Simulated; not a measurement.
Values are calculated unless marked as measured or tabulated.
All-electron atom: Hs II in [Rn] 5f13 6d7 7s1 (not the ground configuration).

Level of theory: scalar-relativistic Kohn-Sham, r2SCAN, spin-polarised, spherical densities, finite nucleus; open shells are filled with parallel spins first (spin-orbit coupling, left out, can overturn this in heavy ions); meta-GGA in the generalised Kohn-Sham scheme; Fermi nuclear charge, rms radius 5.97 fm (estimated from 0.836 A^(1/3) + 0.57 fm) (a radial shooting solver on a logarithmic mesh with Libxc functionals).

Energy parts (eV):
total: -1157264.93
kinetic: 1486475.79
electron-nucleus: -3042200.15
Hartree: 415750.09
exchange-correlation: -17290.65

Orbitals (lengths in bohr, moments of r in powers of bohr; <r^-3> diverges for s and p1/2):
orbital  occ.  eigenvalue (eV)       <r^4>      <r^2>  <r^-3>
1s up       1        -174316.9   7.846e-08  0.0001598       -
1s down     1        -174316.9   7.846e-08  0.0001598       -
2s up       1        -34911.90   9.792e-06   0.002333       -
2s down     1        -34911.76   9.792e-06   0.002333       -
2p up       3        -26899.34  0.00001108   0.002341   97500
2p down     3        -26899.20  0.00001108   0.002341   97510
3s up       1        -9286.689   0.0003462    0.01509       -
3s down     1        -9286.332   0.0003462    0.01509       -
3p up       3        -7131.469   0.0004874    0.01763   25300
3p down     3        -7131.067   0.0004874    0.01763   25300
3d up       5        -5714.866   0.0003900    0.01499    2336
3d down     5        -5714.492   0.0003899    0.01499    2336
4s up       1        -2613.095    0.006513    0.06764       -
4s down     1        -2612.840    0.006514    0.06765       -
4p up       3        -1913.019     0.01014    0.08376    7231
4p down     3        -1912.864     0.01014    0.08376    7230
4d up       5        -1370.947     0.01239    0.09043   627.0
4d down     5        -1370.729     0.01239    0.09042   626.9
4f up       7        -853.1624     0.01165    0.08288   146.3
4f down     7        -852.7823     0.01164    0.08287   146.3
5s up       1        -661.0408     0.09890     0.2671       -
5s down     1        -659.9510     0.09879     0.2669       -
5p up       3        -432.3570      0.1743     0.3518    1976
5p down     3        -431.0611      0.1742     0.3517    1978
5d up       5        -238.0073      0.3073     0.4567   150.3
5d down     5        -236.6365      0.3069     0.4565   150.4
6s up       1        -119.2943       1.931      1.166       -
6s down     1        -117.7646       1.890      1.157       -
6p up       3         -60.2972       5.054      1.849   360.7
5f up       7         -58.4149      0.9399     0.7316   24.05
6p down     3         -58.1007       4.799      1.809   370.0
5f down     6         -56.9320      0.9200     0.7270   24.13
7s up       1         -16.7436       76.75      7.206       -
6d up       5         -15.4592       30.05      4.197   14.40
7s down     0         -13.5102       98.22      8.008       -
6d down     2         -12.4733       33.99      4.344   14.64

The highest occupied level is 6d down at -12.473 eV. The configuration is held as typed, so some empty levels lie below it. The electron density at the nucleus is 2.82e+07 e/bohr^3 (large components only). The density falls to 0.001 e/bohr^3 at r = 4.17 bohr. Spin moment in Bohr magnetons: 5. Summed over all electrons, <r^2> = 69.88 bohr^2, which gives a Langevin (diamagnetic) susceptibility term of -55.3 x 10^-6 cm^3/mol.

Timing: the run behind this needed 0.34 s of wall time on one thread (processor not recorded).
